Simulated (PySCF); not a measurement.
Computed shifts of a molecule C2H4N2OSi, PBE0/pcSseg-1 in PySCF, GIAO, gas phase, atoms alike by connectivity averaged where their shifts nearly agree, in ppm (number of nuclei): ²⁹Si: 7.1 (1). ¹⁵N: 425.8 (2). ¹³C: 178.4 (2). ¹H: 8.69 (2), 5.35 (1), 2.02 (1). References: ¹⁷O against H2O (σ = 334.2 ppm); ²⁹Si against TMS (σ = 352.7 ppm); ¹⁵N against NH3 (σ = 267.4 ppm); ¹³C against TMS (σ = 186.3 ppm); ¹H against TMS (σ = 31.56 ppm), references at their B3LYP-D3(BJ)/def2-TZVP geometries, non-relativistic. Coordinates come from a r2SCAN-D4/def2-SVP optimisation. One conformer was computed; it need not be the lowest.

Question: Which structure fits?
A. N#C/N=C\[SiH2]O
B. C1=NC=N[SiH2]O1
C. N#C/C=N/[SiH2]O
D. O[SiH]1N=CC=N1

Answer: D, O[SiH]1N=CC=N1
